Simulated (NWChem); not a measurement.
Molecule: BNH6O; SMILES of its parts BO.N

```xyz
9

B     -0.6060     0.2480    -0.0036
H     -1.2721     0.1791     1.0298
H     -1.2785     0.1840    -1.0367
O      0.4265     1.2324     0.0318
H      0.5081     1.6734    -0.8148
N      0.1913    -1.2361     0.0297
H      0.7762    -1.3736    -0.7958
H     -0.4659    -2.0136     0.0993
H      0.8021    -1.2539     0.8478
```
Atoms are numbered in this order, from 1.

Program: NWChem. Pople sets run with spherical d functions. Geometry: optimised at PBE0/def2-SVP. Atomic charges in e: unrestrained fits to the electrostatic potential beside Mulliken populations; buried atoms are poorly determined by the fit.

For level Hartree-Fock/6-31G*:

- ESP B1: 0.66
- Mulliken B1: 0.50
- ESP O4: -0.82
- Mulliken O4: -0.82
- ESP N6: -0.34
- Mulliken N6: -0.98

Task: What are these values for level B3LYP/def2-SVP?

Result: 
- ESP B1: 0.47
- Mulliken B1: -0.02
- ESP O4: -0.70
- Mulliken O4: -0.25
- ESP N6: -0.19
- Mulliken N6: 0.02
